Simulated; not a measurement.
Reactions of C₄H₃F₃ (`CC#CC(F)(F)F`).

Gas-phase electronic energies from the program, PBE0-D4/def2-TZVP geometries. CBS: MP2 limit from def2 TZ/QZ plus the TZ coupled-cluster correction, frozen cores. This one scheme is used for every species, atoms too. Open shells (•) are unrestricted, without spin–orbit coupling. Spin–orbit coupling would lower the free atoms: a little for C, F. Elements past krypton have def2 core potentials. Bonds to In are less sure, by a few kJ/mol each and by 10 to 20 or more in all where they break to atoms, as the def2 sets lack core-valence functions. Each species was taken in one conformer, which may not be the lowest.

(1) Order these by ΔE at CCSD(T)/CBS, lowest first. (Estimate.)
A. `CC#CC(F)(F)F` + `[SiH3]S` → `CC#CS[SiH3]` + trifluoromethane
B. `CC#CC(F)(F)F` + `OC(F)F` → `FC(F)OC(F)(F)F` + `C#CC`
C. `CC#CC(F)(F)F` + H₂ → `CC#CC(F)F` + H–F
D. `CC#CC(F)(F)F` → 4 C• + 3 F• + 3 H•
E. `CC#CC(F)(F)F` → `C#CC(F)(F)F` + `[CH2]` (triplet)
F. `CC#CC(F)(F)F` + `[NH2][In]([F])[F]` → `C[NH][In]([F])[F]` + `C#CC(F)(F)F`
G. `CC#CC(F)(F)F` + H₂ → `C#CC(F)(F)F` + CH₄
H. `CC#CC(F)(F)F` → `FC1=CCC1(F)F`

Largest T1 diagnostic: 0.016, for `[NH2][In]([F])[F]`.

## Answers

(1) C (-13.6 kcal/mol), G (-9.2 kcal/mol), A (-0.2 kcal/mol), H (+3.1 kcal/mol), B (+5.6 kcal/mol), F (+17.8 kcal/mol), E (+111.1 kcal/mol), D (+1037.5 kcal/mol).

Wall times of runs on species here (2 to 11 atoms): PBE0-D4/def2-TZVP relaxation (16 runs), 0.15 to 74 s each on 2 to 4 threads, plus one NVIDIA H100 GPU for one of the runs; PBE0-D4/def2-TZVP vibrational analysis (14 runs), 0.15 s to 2.9 min each on 2 to 4 threads. They ran on various AMD EPYC and Arm Neoverse processors (where recorded). Some hosts and some GPUs were shared, and the program was a development build.
